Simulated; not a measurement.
input.yaml

```yaml
crystal:
  periodic: [false, false, false]
  atoms:
    - { symbol: Ge, position_ang: [0.0, 0.0, 0.0] }
    - { symbol: Ge, position_ang: [0.0, 0.0, 2.75] }
    - { symbol: H, position_ang: [-1.3958, -0.4318, 3.2674] }
    - { symbol: H, position_ang: [1.0719, -0.9929, 3.2674] }
    - { symbol: H, position_ang: [0.324, 1.4247, 3.2674] }
    - { symbol: Cl, position_ang: [2.0935, 0.0, -0.7393] }
    - { symbol: Cl, position_ang: [-1.0456, 1.8115, -0.7393] }
    - { symbol: Cl, position_ang: [-1.0456, -1.8115, -0.7393] }
    - { symbol: S, position_ang: [1.3373, 2.0168, 0.8041] }
    - { symbol: H, position_ang: [2.4142, 1.5819, 1.5858] }
    - { symbol: H, position_ang: [0.8501, 1.282, 2.09] }
basis:
  gaussian: { orbitals: def2-SVP }
hamiltonian:
  xc: pbe
relax:
  f_tol: 0.15
  max_steps: 25
  restrain:
    - { distance: [0, 8], at: 2.25, k: 30.0 }
    - { distance: [10, 1], at: 1.55, k: 30.0 }
    - { distance: [0, 1], at: 3.6, k: 30.0 }
    - { distance: [10, 8], at: 2.6, k: 30.0 }
```

Launched with:

```bash
$ dft run input.yaml --threads 4 --pin off --max-ram 5120MiB --backend cpu --events-out ev --progress --plain --runs-dir out
```

Hardware: 4 threads of Intel(R) Xeon(R) Platinum 8259CL CPU @ 2.50GHz (Skylake/Cascade Lake), on a shared host.

**Question.** Roughly how long does this run take, and how much memory?

**Answer.** 54 s, with a peak of 0.31 GiB, for 23 ionic steps.
